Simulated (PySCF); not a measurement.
HOMO–LUMO gap of the Kohn–Sham levels of molecules with a metal or metalloid centre, at PBE and at CAM-B3LYP.

Values in eV, from PySCF. Where two bases are given, the first is that of PBE. CAM-B3LYP is a level with its own limits.

```
system                                    basis   PBE  CAM-B3LYP  PBE − CAM-B3LYP
------------------------------------  ---------  ----  ---------  ---------------
Ga(H)2(Cl) singlet                    def2-TZVP  4.51       8.86            -4.36
Zn(OH)2 singlet                       def2-TZVP  4.78       9.68            -4.90
Al(H)2(NEt2) singlet                   def2-SVP  3.69       7.92            -4.23
Sn(H)(F)(Me)2 singlet                 def2-TZVP  6.20      10.50            -4.30
Sn(Br)2(Vi)2 singlet                  def2-TZVP  4.39       8.82            -4.42
Ge(Me)(SH) singlet                    def2-TZVP  2.57       6.63            -4.06
Bi(H)(Me)2 singlet                    def2-TZVP  5.05       8.77            -3.72
Sn(Cl)3(I) singlet                    def2-TZVP  3.04       7.22            -4.18
C[Si](O)(O)[O][Al]([OH])[OH] singlet  def2-TZVP  5.77      10.42            -4.64
Ga(Me)2(SiH3) singlet                 def2-TZVP  3.81       7.83            -4.02
Sn(H)(OH)3 singlet                    def2-TZVP  5.06      10.12            -5.06
Ge(I)4 singlet                        def2-TZVP  2.49       6.43            -3.93
F[SiH](F)C[SiH2]Cl singlet            def2-TZVP  6.71      11.34            -4.63
Sn(H)(Br)(Et)2 singlet                 def2-SVP  5.06       9.39            -4.33
Zn(H)(tBu) singlet                    def2-TZVP  3.94       7.78            -3.84
Be(H)2 singlet                        def2-TZVP  5.90      10.48            -4.58
Al(OMe)3 singlet                      def2-TZVP  5.30      10.12            -4.82
C[Si](O)(O)O[Si](O)(O)O singlet        def2-SVP  6.70      11.56            -4.86
Si(OH)2(OMe)2 singlet                 def2-TZVP  6.43      11.23            -4.80
Ga2(mu-F)2(Me)4 singlet                def2-SVP  5.80      10.17            -4.37
Mo(O)(F)4 singlet                     def2-TZVP  4.40       9.54            -5.14
Sn(Me)2(Cl)2 singlet                  def2-TZVP  5.12       9.65            -4.54
Te(F)(SiH3) singlet                   def2-TZVP  1.96       6.29            -4.34
Si(Me)(Vi)(OH)(OMe) singlet            def2-SVP  4.93      10.03            -5.10
```

The mean difference from CAM-B3LYP is -4.47 eV (median -4.39) and the mean absolute one 4.47 eV (median 4.39); PBE lies above in 0 and below in 24 of 24 cases. It is closest for Bi(H)(Me)2 singlet (-3.72), Zn(H)(tBu) singlet (-3.84), Ge(I)4 singlet (-3.93) and furthest off for Mo(O)(F)4 singlet (-5.14), Si(Me)(Vi)(OH)(OMe) singlet (-5.10), Sn(H)(OH)3 singlet (-5.06).
